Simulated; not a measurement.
Q: The mean radii <r> (bohr) of the occupied orbitals of an atom or ion are listed with their occupations. All-electron calculation, Dirac Kohn-Sham, PBE, spin-unpolarised, spherical densities, point nucleus. Program: a radial shooting solver on a logarithmic mesh with Libxc functionals.

| orbital | occ. | <r> |
|---|---|---|
| 1s1/2 | 2 | 0.009897 |
| 2s1/2 | 2 | 0.04070 |
| 2p1/2 | 2 | 0.03180 |
| 2p3/2 | 4 | 0.04509 |
| 3s1/2 | 2 | 0.1080 |
| 3p1/2 | 2 | 0.1002 |
| 3p3/2 | 4 | 0.1239 |
| 3d3/2 | 4 | 0.1056 |
| 3d5/2 | 6 | 0.1121 |
| 4s1/2 | 2 | 0.2320 |
| 4p1/2 | 2 | 0.2282 |
| 4p3/2 | 4 | 0.2716 |
| 4d3/2 | 4 | 0.2631 |
| 4d5/2 | 6 | 0.2746 |
| 4f5/2 | 6 | 0.2540 |
| 4f7/2 | 8 | 0.2594 |
| 5s1/2 | 2 | 0.4604 |
| 5p1/2 | 2 | 0.4696 |
| 5p3/2 | 4 | 0.5553 |
| 5d3/2 | 4 | 0.5889 |
| 5d5/2 | 6 | 0.6148 |
| 6s1/2 | 2 | 0.9499 |
| 6p1/2 | 2 | 1.022 |
| 5f5/2 | 6 | 0.7236 |
| 5f7/2 | 8 | 0.7414 |
| 6p3/2 | 4 | 1.267 |
| 7s1/2 | 1 | 2.558 |
| 6d3/2 | 4 | 1.762 |
| 6d5/2 | 6 | 1.946 |

Name the element and its charge. Open shells, if any, are shared by 2j + 1.

A: Z = 111, roentgenium, charge 0: Rg in [Rn] 5f14 6d10 7s1. The 1s radius gives Z: for a bare nucleus <r> = (2 gamma + 1)/(2Z) with gamma = sqrt(1 - (Z/c)^2), 0.009788 bohr for Z = 111, and screening makes it slightly larger (0.009897 here). The occupations add up to 111, and the charge is Z minus that.

The run behind this took 0.36 s of wall time on one thread (processor not recorded).
